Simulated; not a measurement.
Species: Ra. Configuration: [Rn] 7s2.

Calculated with a radial shooting solver on a logarithmic mesh with Libxc functionals: Dirac Kohn-Sham, Wu-Cohen GGA, spin-unpolarised, spherical densities, finite nucleus; Fermi nuclear charge, rms radius 5.7211 fm.

Energy parts (hartree):
total: -25037.2154
kinetic: 29956.7324
electron-nucleus: -64004.6940
Hartree: 9450.7550
exchange-correlation: -440.0087

Orbitals (lengths in bohr, moments of r in powers of bohr; <r^-3> diverges for s and p1/2; r(max) is where P^2 peaks):
| orbital | occ. | eigenvalue (hartree) | r(max) | <r> | <r^-3> | small-component weight |
|---|---|---|---|---|---|---|
| 1s1/2 | 2 | -3817.958 | 0.008786 | 0.01457 | - | 1.15e-01 |
| 2s1/2 | 2 | -700.9874 | 0.05191 | 0.06047 | - | 2.68e-02 |
| 2p1/2 | 2 | -675.5398 | 0.03743 | 0.04921 | - | 2.70e-02 |
| 2p3/2 | 4 | -562.5296 | 0.04586 | 0.05890 | 30090 | 2.32e-02 |
| 3s1/2 | 2 | -173.8432 | 0.1462 | 0.1573 | - | 9.14e-03 |
| 3p1/2 | 2 | -162.1598 | 0.1357 | 0.1480 | - | 9.10e-03 |
| 3p3/2 | 4 | -136.4380 | 0.1525 | 0.1655 | 7319 | 8.00e-03 |
| 3d3/2 | 4 | -117.4065 | 0.1177 | 0.1431 | 1296 | 7.89e-03 |
| 3d5/2 | 6 | -112.0714 | 0.1222 | 0.1484 | 1022 | 7.60e-03 |
| 4s1/2 | 2 | -42.62761 | 0.3266 | 0.3438 | - | 3.25e-03 |
| 4p1/2 | 2 | -37.41480 | 0.3229 | 0.3430 | - | 3.16e-03 |
| 4p3/2 | 4 | -30.86529 | 0.3562 | 0.3786 | 1879 | 2.73e-03 |
| 4d3/2 | 4 | -22.41516 | 0.3450 | 0.3779 | 308.3 | 2.52e-03 |
| 4d5/2 | 6 | -21.19845 | 0.3548 | 0.3889 | 237.0 | 2.42e-03 |
| 4f5/2 | 6 | -10.13693 | 0.3059 | 0.3850 | 56.30 | 2.07e-03 |
| 4f7/2 | 8 | -9.83445 | 0.3102 | 0.3907 | 52.97 | 2.03e-03 |
| 5s1/2 | 2 | -8.85744 | 0.6898 | 0.7325 | - | 9.84e-04 |
| 5p1/2 | 2 | -6.91446 | 0.7140 | 0.7680 | - | 8.94e-04 |
| 5p3/2 | 4 | -5.47562 | 0.7867 | 0.8494 | 410.1 | 7.53e-04 |
| 5d3/2 | 4 | -2.64850 | 0.8679 | 0.9794 | 52.71 | 5.67e-04 |
| 5d5/2 | 6 | -2.44442 | 0.8933 | 1.011 | 39.88 | 5.36e-04 |
| 6s1/2 | 2 | -1.27642 | 1.520 | 1.678 | - | 2.17e-04 |
| 6p1/2 | 2 | -0.76259 | 1.687 | 1.916 | - | 1.65e-04 |
| 6p3/2 | 4 | -0.55524 | 1.897 | 2.177 | 56.69 | 1.28e-04 |
| 7s1/2 | 2 | -0.12142 | 4.090 | 4.705 | - | 2.59e-05 |

The highest occupied level is 7s1/2 at -3.304 eV. For comparison, the ionisation energy in NIST's Atomic Spectra Database is 5.278 eV (measured). In exact Kohn-Sham theory the highest level is minus the ionisation energy, but local and semilocal functionals leave it too shallow, through self-interaction and a potential that decays too fast; potentials with the right tail come closer. The electron density at the nucleus is 4.431e+06 e/bohr^3. The density falls to 0.001 e/bohr^3 at r = 5.52 bohr. Summed over all electrons, <r^2> = 109.0 bohr^2, which gives a Langevin (diamagnetic) susceptibility term of -86.3 x 10^-6 cm^3/mol.

Run time: the run behind this needed 0.2 s (wall time) on one thread (processor not recorded).
